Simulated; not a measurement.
# A barrier at the coupled-cluster level

Start structure (C$_{7}$H$_{11}$O$_{2}$, doublet), relaxed at PBE0-D4/def2-TZVP:

```
20
angstrom
C -2.0455 -0.8130 -0.5065
C -1.9380 0.2720 -1.0100
C -1.7909 1.5796 -1.6169
C 0.6404 0.6540 1.5703
C 0.2792 -0.3221 2.6137
C 1.1432 0.3206 0.2609
O 1.3475 1.1385 -0.6150
O 1.3687 -0.9959 0.0971
C 1.7809 -1.3750 -1.2070
H -2.1381 -1.7765 -0.0650
H -0.7561 1.9195 -1.5284
H -2.0554 1.5457 -2.6765
H -2.4415 2.3094 -1.1291
H 0.4670 1.7116 1.7273
H -0.8108 -0.4608 2.6414
H 0.5707 0.0342 3.6060
H 0.7315 -1.2959 2.4307
H 1.9508 -2.4491 -1.1665
H 1.0002 -1.1423 -1.9337
H 2.6963 -0.8545 -1.4927
```

The step: C₄H₇O₂ ([CH3][CH][C]([O])[O][CH3]) + C₃H₄ (C#CC) → C₇H₁₁O₂ ([CH3][C][CH][CH]([CH3])[C]([O])[O][CH3]); bonds formed: C1–C4. Basis: def2-TZVPP and def2-QZVPP; cores frozen in the correlated methods; orbitals are unrestricted. Extrapolation: Hartree–Fock as exp(−7.88 √X), correlation as X^−2.97. Energies below are by CCSD(T) at an estimated basis limit (MP2 extrapolated from triple and quadruple zeta, plus CCSD(T) − MP2 in triple zeta).

**Question.** What are the electronic barrier and the energy of the step, from the start structure to the end structure? (An estimate is asked for; the value comes from the calculation.)

**Answer.** The calculation gives: Barrier 43.0 kJ/mol; step energy -69.4 kJ/mol (downhill); reverse barrier, their difference, 112.4 kJ/mol. Barrier and step energy count from the start structure, the reverse barrier from the end structure.

The saddle point: One imaginary mode of 491i cm⁻¹.
```
 pair  start (Å)  saddle (Å)  end (Å)
C1–C4       3.70        2.22     1.52
```

Zero-point energy (harmonic, PBE0-D4): ZPE is 424.4 kJ/mol at the start and 425.8 kJ/mol at the saddle, so the barrier goes from 43.0 to 44.3 kJ/mol.

No T1 diagnostic of these runs exceeds 0.026. ⟨S²⟩ of the unrestricted Hartree–Fock references: 0.79 to 1.01 (a pure state has 0.75). The unrestricted reference is spin-contaminated, which hurts MP2 most.

Labels in which every atom is bracketed show which atoms are joined, not bond orders.

For scale, one of the runs: CCSD(T)/def2-TZVPP, 433 basis functions (an equivalent command: `dft run in.yaml --threads 11 --backend cuda`). Time: 83 s of wall clock on 11 CPU threads and one NVIDIA H100; the host was shared. Peak host memory: 2.8 GiB.
